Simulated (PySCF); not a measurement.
## Core-level binding energies of BCl2(NCO)

BCl2(NCO), CBCl2NO.
Structure used (PBE0-D3(BJ)/def2-SVP), in Å, numbered top down from 1:
```xyz
6
CBCl2NO angstrom
B      0.4912    0.8695   -0.0065
Cl     2.2420    0.8615    0.0399
Cl    -0.3628    2.3978   -0.0415
N     -0.2192   -0.3368   -0.0177
C     -0.7943   -1.3872    0.0039
O     -1.3569   -2.4049    0.0220
```

Computed, not measured: delta-SCF UKS SCAN, pcX-2 on the ionised atom, pcseg-1 elsewhere, spin-free X2C (PySCF). Vertical ΔSCF values, vacuum level as zero.

Problem. Give the core binding energies atom by atom.

Solution. 
```csv
atom(s),environment,level,binding energy (eV),2p1/2 (eV),count
Cl2/Cl3,chlorine bonded to B,Cl 1s,2829.39,–,2
O6,oxygen bonded to C,O 1s,540.17,–,1
N4,nitrogen bonded to B and C,N 1s,406.60,–,1
C5,carbon bonded to N and O,C 1s,295.91,–,1
Cl2/Cl3,chlorine bonded to B,Cl 2p3/2,206.79,208.45,2
B1,boron bonded to 2 Cl and N,B 1s,199.57,–,1
```

Problem. Express the binding energy of B 1s of B1 in atomic units and per mole.

Solution. 199.57 eV = 7.3341 Eh = 19256 kJ/mol.

Atoms equivalent by their bonding share one computed value, that of the first of them. The 2p values add to the ΔSCF energy of one spin-free hole a correction within the shell (spin–orbit coupling, ligand field). 2p1/2 minus 2p3/2 (ligand field included): Cl 1.65 eV. Geometry: PBE0-D3(BJ)/def2-SVP; no solvent, vibrations or thermal averaging.

Timing: the PySCF run behind this (6 atoms in its input) took 16 s of wall time on one thread (processor not recorded).
